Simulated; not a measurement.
Species: Ca. Configuration: [Ar] 4s2. Calculated with a radial shooting solver on a logarithmic mesh with Libxc functionals: scalar-relativistic Kohn-Sham, exchange-only r2SCAN, spin-polarised, spherical densities, finite nucleus; meta-GGA in the generalised Kohn-Sham scheme; Fermi nuclear charge, rms radius 3.4776 fm.

Local quantities along the radius. ELF = 1/(1 + alpha^2) is the electron localisation function; alpha = (tau - tau_W)/tau_unif compares the Pauli kinetic energy density with that of the uniform gas (summed over spins). tau is taken from the large components.

```
   r/bohr * ELF (the largest magnitude, 1, reaches the edge; | marks zero)
 0.003838 |                                                      *
 0.005079 |                                                      *
  0.00672 |                                                      *
 0.008891 |                                                      *
  0.01176 |                                                      *
  0.01557 |                                                      *
   0.0206 |                                                      *
  0.02725 |                                                      *
  0.03635 |                                                      *
  0.04809 |                                                     *
  0.06363 |                                                 *
  0.08419 |                                 *
   0.1114 |               *
   0.1474 |                *
    0.195 |                                 *
    0.258 |                                            *
   0.3414 |                                             *
   0.4554 |                            *
   0.6025 |     *
   0.7972 |                        *
    1.055 |                                              *
    1.396 |                                              *
    1.847 |                          *
    2.443 |   *
    3.233 |                       *
    4.277 |                                                     *
    5.705 |                                                      *
    7.548 |                                                      *
    9.987 |                                                      *
    13.21 |                                                      *
```

On this mesh the ELF has minima near r = 0.13, 0.60, 2.4 bohr, which separate the shells, and maxima near 0.30 (0.85), 1.2 (0.88).

Self-consistent cycle (total energy in hartree, residual of the potential): 1: -679.568933, 2e+00; 2: -679.665596, 1e+00; 3: -679.732439, 1e-01; 4: -679.734257, 1e-02; 5: -679.734324, 4e-03; 6: -679.734331, 6e-04; 7: -679.734331, 2e-04; 8: -679.734331, 2e-04; 9: -679.734331, 1e-04; 10: -679.734331, 3e-05; 11: -679.734331, 1e-05; 12: -679.734331, 2e-05; 13: -679.734331, 8e-06; 14: -679.734331, 2e-06.

Timing: the calculation behind this took 0.2 s of wall time on one thread (processor not recorded).
